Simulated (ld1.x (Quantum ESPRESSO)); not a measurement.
## What the settings do to the TM potential of Po (Z = 84)

Base potential:

polonium, norm-conserving Troullier–Martins (Kleinman–Bylander form), made with ld1.x (Quantum ESPRESSO) 7.5 (PBE, fully relativistic). Core [Xe] 4f14, reference 5d10 6s2 6p3 (charge +1). Waves: 6s (bound): rc 1.45 bohr; 6p (bound): rc 1.95 bohr; 5d (bound): rc 1.55 bohr. Local part: all-electron potential smoothed inside 1.40 bohr (lloc = -2). Core correction: none.

Open shells are filled in proportion to 2j + 1 (rel_dist='average').

All-electron outer shells of the reference configuration (PBE, scalar-relativistic, ld1.x):

```csv
shell,level (eV),outermost node (bohr),outermost maximum (bohr)
5p,-114.76,0.47,0.83
5d,-41.77,0.50,0.99
6s,-24.98,0.96,1.77
6p,-12.97,1.10,2.24
```

Cutoffs, loose and tight: the cutoffs (Ry, on a coarse ladder) from which the occupation-weighted sum of valence levels, in a spherical-Bessel basis at the reference potential, stays within 10 and 1 mRy of its value at 400 Ry. They do not see the model core or the augmentation charge, which bear on the density cutoff. Test errors are all-electron minus pseudo excitation energies from the reference, over the configurations 5d10 6s2 6p4; 5d10 6s2 6p2; 5d10 6s2 6p1; 5d10 6s0 6p6; 5d10 6s1 6p5; 5d10 6s1 6p4; 5d10 6s2 6p4.3. A dash means not determined; rows that change the core or the reference have their own tests.

A true bound ghost makes a file unfit for plane-wave use even where its test errors are small: the radial tests pick states by their node count and pass the ghost by.

```csv
change,outcome,"cutoff, loose","cutoff, tight",bound ghosts,largest test error (meV)
base,generated,70 Ry,160 Ry,"s, p3/2",+42
wave 5d (bound): rc 1.55 bohr becomes 5d (bound): rc 1.04 bohr,generated,100 Ry,180 Ry,"s, p3/2",+42
wave 5d (bound): rc 1.55 bohr becomes 5d (bound): rc 1.18 bohr,generated,100 Ry,180 Ry,"s, p3/2",+42
wave 5d (bound): rc 1.55 bohr becomes 5d (bound): rc 1.58 bohr,generated,70 Ry,160 Ry,"s, p3/2",+42
wave 5d (bound): rc 1.55 bohr becomes 5d (bound): rc 1.74 bohr,generated,70 Ry,160 Ry,"s, p3/2",+42
wave 5d (bound): rc 1.55 bohr becomes 5d (bound): rc 1.86 bohr,generated,70 Ry,160 Ry,"s, p3/2",+42
wave 5d (bound): rc 1.55 bohr becomes 5d (bound): rc 2.02 bohr,generated,70 Ry,160 Ry,"s, p3/2",+42
wave 5d (bound): rc 1.55 bohr becomes 5d (bound): rc 2.22 bohr,generated,70 Ry,160 Ry,"s, p3/2",+42
wave 5d (bound): rc 1.55 bohr becomes 5d (bound): rc 2.36 bohr,generated,70 Ry,160 Ry,"s, p3/2",+42
```

**Question.** What comes out with this change to the base: wave 5d (bound): rc 1.55 bohr becomes 5d (bound): rc 1.28 bohr?

**Answer.** outcome: generated; cutoff, loose: 100 Ry; cutoff, tight: 160 Ry; bound ghosts: s, p3/2; largest test error (meV): +42.

**Question.** What comes out with this change to the base: wave 5d (bound): rc 1.55 bohr becomes 5d (bound): rc 1.40 bohr?

**Answer.** outcome: generated; cutoff, loose: 80 Ry; cutoff, tight: 160 Ry; bound ghosts: s, p3/2; largest test error (meV): +42.

Reading the sweep of the d radius (base included, trends over the rows without a ghost): Bound ghosts are found at 1.04, 1.18, 1.28, 1.4, 1.55, 1.58, 1.74, 1.86, 2.02, 2.22, 2.36 bohr. Every judged row has one, so this setting neither creates nor removes them.

Timing: 11 timed runs behind this needed 3.2 to 3.8 s of wall time each (median 3.3 s), on one thread (processor not recorded).
